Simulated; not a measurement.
Ideal-gas functions of ClFH2SSn (`[F][SnH]([SH])[Cl]`) at 400 K and 1 bar, from a frequency run at PBE0-D4/def2-TZVP.

Molar mass 207.25 g/mol, point group C1 (symmetry number 1), electronic degeneracy 1, moments of inertia 167.608, 283.506, 381.275 u Å². Harmonic wavenumbers (cm⁻¹, unscaled): 74, 131, 149, 152, 372, 388, 533, 557, 631, 731, 1997, 2707.

Use S(trans) = R[1.5 ln M + 2.5 ln T − 1.1517]; rotational temperatures θ = 24.2544 K / I; S(rot) = R[ln(√π/σ · √(T³/θAθBθC)) + 1.5]; for each mode x = 1.438777 ν̃/T, S = R[x/(eˣ − 1) − ln(1 − e⁻ˣ)] and H = RT x/(eˣ − 1); 1 cm⁻¹ = 0.0119627 kJ/mol; R = 8.31446 J/(mol·K).

By hand: the entropy, in J/(mol·K).

Translation 181.5. Rotation: θ = 0.1447, 0.0856, 0.0636 K, giving 121.7. Vibration, mode by mode: 19.34, 14.65, 13.60, 13.44, 6.49, 6.19, 4.07, 3.80, 3.08, 2.32, 0.05, 0.01, in all 87.0. Electronic 0.0. Sum 390.2 J/(mol·K).

By hand: H − E and G − E in kJ/mol, counted from the electronic energy.

Zero-point energy ½ × 8422 × 0.0119627 = 50.4; thermal vibration 17.3; translation, rotation and pV give 4 RT = 13.3. H − E = 81.0 kJ/mol, and G − E = 81.0 − 400 × 390.2/1000 = -75.1 kJ/mol.

Vibration gives 22 % of the entropy, 47.6 J/(mol·K) of it from the modes under 150 cm⁻¹: soft modes count most, and the harmonic formula is weakest for them. The sum counts one conformer and one mirror image; others add a mixing term.

Wall-clock times of runs on this molecule (6 atoms): PBE0-D4/def2-TZVP relaxation, 60 s; PBE0-D4/def2-TZVP vibrational analysis, 89 s. They ran on 2 threads of AMD EPYC 7R13. The hosts were shared, and the program was a development build.
